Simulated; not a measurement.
Relaxation of ZnH2 (intended: bonds Zn1–H2, Zn1–H3; every atom displaced at random, sigma 0.10 A). Method: frozen-core MP2/def2-TZVP, unrestricted.

Input:
```yaml
crystal:
  periodic: [false, false, false]
  atoms:
    - { symbol: Zn, position_ang: [-0.1446, -0.0432, -0.0842] }
    - { symbol: H, position_ang: [0.4698, -1.4496, 0.1318] }
    - { symbol: H, position_ang: [-0.3251, 1.4928, -0.0476] }
basis:
  gaussian: { orbitals: def2-TZVP }
correlation:
  method: mp2
scf:
  omitted_lower_state_checks: [cluster_reference, increment]
magnetization:
  spin_polarized: true
  initial_magnetization: 2
relax:
  f_tol: 0.004
  max_steps: 150
  escape_saddle: false
```

Output:

```
[...]
the calculation of the forces begins
relax step   5: F+E_penalty+E_count = -48422.30763416 eV  Δ(F+E_penalty+E_count) = -2.362e-1 eV  max|allowed force component| = 5.189e-1 eV/Å  Δτ_max = 0.1986 Å  (38 SCF iters, accepted)
these checks for a lower state are left out or cut short: starts, cluster_reference, orbital_swaps, neighbouring_geometries, increment
integrals: 0.02 GiB planned
544 factors; integrals over basis functions are off by at most 7.2e-4 eV
mean field: 0.13 GiB planned
mean field -48404.48612191 eV, -1778.8320552412 hartree, gradient 1.7e-6 eV, S^2 2.030519; 0 other end points of the search recorded, 0 dependent functions left out
5 core orbitals not correlated
reference -48404.48612191 eV, -1778.8320552412 hartree; 12, 10 occupied and 43, 45 virtual orbitals, 544 factors
densities: 0.11 GiB planned
second order -17.92598259 eV of doubles, -0.00000000 eV of singles
the calculation of the forces begins
relax step   6: F+E_penalty+E_count = -48422.41210451 eV  Δ(F+E_penalty+E_count) = -1.045e-1 eV  max|allowed force component| = 2.436e-1 eV/Å  Δτ_max = 0.1950 Å  (37 SCF iters, accepted)
these checks for a lower state are left out or cut short: starts, cluster_reference, orbital_swaps, neighbouring_geometries, increment
integrals: 0.02 GiB planned
544 factors; integrals over basis functions are off by at most 6.9e-4 eV
mean field: 0.13 GiB planned
mean field -48404.48025301 eV, -1778.8318395628 hartree, gradient 2.9e-6 eV, S^2 2.030128; 0 other end points of the search recorded, 0 dependent functions left out
5 core orbitals not correlated
reference -48404.48025301 eV, -1778.8318395628 hartree; 12, 10 occupied and 43, 45 virtual orbitals, 544 factors
densities: 0.11 GiB planned
second order -17.96497404 eV of doubles, -0.00000000 eV of singles
the calculation of the forces begins
relax step   7: F+E_penalty+E_count = -48422.44522705 eV  Δ(F+E_penalty+E_count) = -3.312e-2 eV  max|allowed force component| = 2.174e-1 eV/Å  Δτ_max = 0.1486 Å  (41 SCF iters, accepted)
these checks for a lower state are left out or cut short: starts, cluster_reference, orbital_swaps, neighbouring_geometries, increment
integrals: 0.02 GiB planned
544 factors; integrals over basis functions are off by at most 1.7e-3 eV
mean field: 0.13 GiB planned
mean field evaluation 192: about -48404.4284 eV, gradient 2.6e-6 eV
mean field -48404.42840423 eV, -1778.8299341554 hartree, gradient 2.6e-6 eV, S^2 2.025337; 0 other end points of the search recorded, 0 dependent functions left out
5 core orbitals not correlated
reference -48404.42840423 eV, -1778.8299341554 hartree; 12, 10 occupied and 43, 45 virtual orbitals, 544 factors
densities: 0.11 GiB planned
second order -18.05741403 eV of doubles, -0.00000000 eV of singles
the calculation of the forces begins
relax step   8: F+E_penalty+E_count = -48422.48581826 eV  Δ(F+E_penalty+E_count) = -4.059e-2 eV  max|allowed force component| = 3.785e-1 eV/Å  Δτ_max = 0.1855 Å  (41 SCF iters, accepted)
these checks for a lower state are left out or cut short: starts, cluster_reference, orbital_swaps, neighbouring_geometries, increment
integrals: 0.02 GiB planned
545 factors; integrals over basis functions are off by at most 1.7e-3 eV
mean field: 0.13 GiB planned
mean field -48404.29121253 eV, -1778.8248924535 hartree, gradient 2.5e-6 eV, S^2 2.014477; 0 other end points of the search recorded, 0 dependent functions left out
5 core orbitals not correlated
reference -48404.29121253 eV, -1778.8248924535 hartree; 12, 10 occupied and 43, 45 virtual orbitals, 545 factors
densities: 0.11 GiB planned
second order -18.20255687 eV of doubles, -0.00000000 eV of singles
the calculation of the forces begins
relax step   9: F+E_penalty+E_count = -48422.49376940 eV  Δ(F+E_penalty+E_count) = -7.951e-3 eV  max|allowed force component| = 5.002e-1 eV/Å  Δτ_max = 0.1949 Å  (40 SCF iters, accepted)
these checks for a lower state are left out or cut short: starts, cluster_reference, orbital_swaps, neighbouring_geometries, increment
integrals: 0.02 GiB planned
544 factors; integrals over basis functions are off by at most 8.9e-4 eV
mean field: 0.13 GiB planned
mean field -48404.40016203 eV, -1778.8288962739 hartree, gradient 2.0e-6 eV, S^2 2.029104; 0 other end points of the search recorded, 0 dependent functions left out
5 core orbitals not correlated
reference -48404.40016203 eV, -1778.8288962739 hartree; 12, 10 occupied and 43, 45 virtual orbitals, 544 factors
densities: 0.11 GiB planned
second order -18.13488306 eV of doubles, -0.00000000 eV of singles
the calculation of the forces begins
relax step  10: F+E_penalty+E_count = -48422.53504509 eV  Δ(F+E_penalty+E_count) = -4.128e-2 eV  max|allowed force component| = 3.077e-1 eV/Å  Δτ_max = 0.1986 Å  (41 SCF iters, accepted)
these checks for a lower state are left out or cut short: starts, cluster_reference, orbital_swaps, neighbouring_geometries, increment
integrals: 0.02 GiB planned
544 factors; integrals over basis functions are off by at most 1.2e-3 eV
mean field: 0.13 GiB planned
mean field evaluation 224: about -48404.4375 eV, gradient 2.0e-6 eV
mean field -48404.43753021 eV, -1778.8302695289 hartree, gradient 2.0e-6 eV, S^2 2.027559; 0 other end points of the search recorded, 0 dependent functions left out
5 core orbitals not correlated
reference -48404.43753021 eV, -1778.8302695289 hartree; 12, 10 occupied and 43, 45 virtual orbitals, 544 factors
densities: 0.11 GiB planned
second order -18.10775798 eV of doubles, -0.00000000 eV of singles
the calculation of the forces begins
relax step  11: F+E_penalty+E_count = -48422.54528818 eV  Δ(F+E_penalty+E_count) = -1.024e-2 eV  max|allowed force component| = 2.483e-2 eV/Å  Δτ_max = 0.0510 Å  (38 SCF iters, accepted)
these checks for a lower state are left out or cut short: starts, cluster_reference, orbital_swaps, neighbouring_geometries, increment
integrals: 0.02 GiB planned
544 factors; integrals over basis functions are off by at most 1.3e-3 eV
mean field: 0.13 GiB planned
mean field -48404.44035729 eV, -1778.8303734222 hartree, gradient 2.4e-6 eV, S^2 2.027350; 0 other end points of the search recorded, 0 dependent functions left out
5 core orbitals not correlated
reference -48404.44035729 eV, -1778.8303734222 hartree; 12, 10 occupied and 43, 45 virtual orbitals, 544 factors
densities: 0.11 GiB planned
second order -18.10501530 eV of doubles, -0.00000000 eV of singles
the calculation of the forces begins
relax step  12: F+E_penalty+E_count = -48422.54537258 eV  Δ(F+E_penalty+E_count) = -8.440e-5 eV  max|allowed force component| = 2.963e-4 eV/Å  Δτ_max = 0.0051 Å  (36 SCF iters, accepted)
these checks for a lower state are left out or cut short: cluster_reference, increment
integrals: 0.02 GiB planned
544 factors; integrals over basis functions are off by at most 1.3e-3 eV
mean field: 0.13 GiB planned
mean field -48404.44035729 eV, -1778.8303734222 hartree, gradient 2.4e-6 eV, S^2 2.027350; 1 other end points of the search recorded, 0 dependent functions left out
5 core orbitals not correlated
reference -48404.44035729 eV, -1778.8303734222 hartree; 12, 10 occupied and 43, 45 virtual orbitals, 544 factors
densities: 0.11 GiB planned
second order -18.10501530 eV of doubles, -0.00000000 eV of singles
the calculation of the forces begins
Total energy: -48422.54537258 eV, -1779.4957204623 hartree
Atom 0 at    -0.778295    -0.350864    -0.463663 Å, force     0.000165    -0.000230     0.000071 eV/Å
Atom 1 at     0.686288    -0.609094     0.326968 Å, force    -0.000239    -0.000067    -0.000139 eV/Å
Atom 2 at     0.092106     0.959959     0.136694 Å, force     0.000075     0.000296     0.000068 eV/Å
Dipole moment:    -0.024700    -0.011126    -0.014713 e Å
Checks for a lower state left out: cluster_reference, increment
```

Vibrations at the relaxed geometry, end of the output:

```
mean field: 0.13 GiB planned
mean field -48404.44122390 eV, -1778.8304052695 hartree, gradient 1.9e-6 eV, S^2 2.027440; 0 other end points of the search recorded, 0 dependent functions left out
5 core orbitals not correlated
reference -48404.44122390 eV, -1778.8304052695 hartree; 12, 10 occupied and 43, 45 virtual orbitals, 546 factors
densities: 0.11 GiB planned
second order -18.10415376 eV of doubles, -0.00000000 eV of singles
the calculation of the forces begins
Total energy: -48422.54538208 eV, -1779.4957208112 hartree
Atom 0 at    -0.778295    -0.350864    -0.463663 Å, force     0.000174    -0.000226     0.000076 eV/Å
Atom 1 at     0.686288    -0.609094     0.326968 Å, force    -0.000243    -0.000072    -0.000141 eV/Å
Atom 2 at     0.092106     0.959959     0.136694 Å, force     0.000069     0.000298     0.000065 eV/Å
Dipole moment:    -0.024700    -0.011126    -0.014713 e Å
Vibrations: 604.59 1012.09 1248.73 cm⁻¹, zero-point energy 0.177633 eV
Checks for a lower state left out: cluster_reference, increment
```

Outcome: the intended bonds are there; minimum. Frozen core orbitals: 5, fewer than the noble-gas cores hold. The multiplicity was held at 3; other spin states were not compared, and one may lie lower. <S²> of the reference = 2.03. Bonds are judged by distance (1.2 times the sum of covalent radii, 1.32 for bridging hydrogen, 1.5 where pieces are held stiffly; atoms across a flat four-ring of two O, N, S or halogen bridges, and doubly bridged s-block atoms, are not joined).
